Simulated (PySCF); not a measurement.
Question: What does the PBE0-D3(BJ)/def2-SVP structure of `C=[CH][Au]<-[N]#CC` (Au(NCMe)(vinyl)) look like in three dimensions? (Singlet state.)

Answer: 
```
atom  x, y, z in Å
Au1   -0.0434   -0.2437   -0.9566
N2    -0.0432   -0.2508    1.1121
C3    -0.0547   -0.2645    2.2651
C4    -0.0700   -0.2801    3.7125
H5    -0.3285   -1.2861    4.0728
H6    -0.8149    0.4370    4.0868
H7     0.9207   -0.0037    4.1012
C8    -0.0494   -0.2512   -2.9464
C9     0.2216    0.7887   -3.7485
H10   -0.2989   -1.2011   -3.4423
H11    0.4811    1.7807   -3.3638
H12    0.1951    0.6919   -4.8420
```

Orientation and origin are arbitrary. Atoms count from 1 in this order. Au1 (gold bonded to C and N) is linear (angle 179.6°). The 6 heavy atoms lie in one plane (0.005 Å rms). The 2 C–C bonds span 1.341 Å (C8–C9) to 1.447 Å (C3–C4), a spread of 0.106 Å.

Bonds between heavy atoms (Å): Au1–N2 2.069, Au1–C8 1.990, N2–C3 1.153, C3–C4 1.447, C8–C9 1.341.

Computed, not measured: PBE0-D3(BJ)/def2-SVP geometry optimisation, gas phase, def2 core potentials past Kr in PySCF.

Point group: Cs (tolerance 0.08 Å). No frequency check. Torsions: Au1–C8–C9–H 0° and 180°.

Hardware: Arm Neoverse V1, one thread (shared host). Cost: 67 s, 0.57 GiB resident at most. This is the geometry optimisation.
